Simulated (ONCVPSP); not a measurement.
LDA (Perdew-Wang 92) ONCV dataset for rhenium (Re), scalar-relativistic all-electron reference.

ONCVPSP 4.0.1 input, shortened (lines: element, Z, core and valence counts, functional; n l f; lmax; l rc ep ncon nbas qcut; lloc lpopt rc5 dvloc0; l nproj debl; icmod fcfact rcfact), LDA (Perdew-Wang 92), scalar-relativistic:

```
  Re 75.00   12    3  -001012      upf
    1    0    2.00
    2    0    2.00
    2    1    6.00
    3    0    2.00
    3    1    6.00
    3    2   10.00
    4    0    2.00
    4    1    6.00
    4    2   10.00
    4    3   14.00
    5    0    2.00
    5    1    6.00
    5    2    5.00
    6    0    1.75
    6    1    0.25
    2
    0    1.80    0.00    4    9    3.70
    1    2.75    0.00    4    9    2.40
    2    1.80    0.00    3    7    4.90
    0    5    1.80    0.00
    0    0    3.80
    1    2    2.30
    2    2    1.70
    3    4.50    1.15
```

All-electron outer shells of the reference configuration (LDA (PZ), scalar-relativistic, ld1.x):

| shell | level (eV) | outermost node (bohr) | outermost maximum (bohr) |
| --- | --- | --- | --- |
| 5p | -47.65 | 0.56 | 1.06 |
| 4f | -43.04 | – | 0.41 |
| 6s | -6.47 | 1.24 | 2.54 |
| 5d | -5.98 | 0.62 | 1.43 |
| 6p | -1.68 | 1.48 | 3.61 |

Does the generator finish with these settings?

No. ONCVPSP 4.0.1 stopped with "optimize: ERROR ps0norm > uunorm, code will stop": the continuity conditions at rc already need more norm inside rc than the all-electron wave has, so norm conservation cannot be met. It happened in the s channel.

The ONCVPSP run behind this lasted 0.37 s of wall time on one thread (processor not recorded).
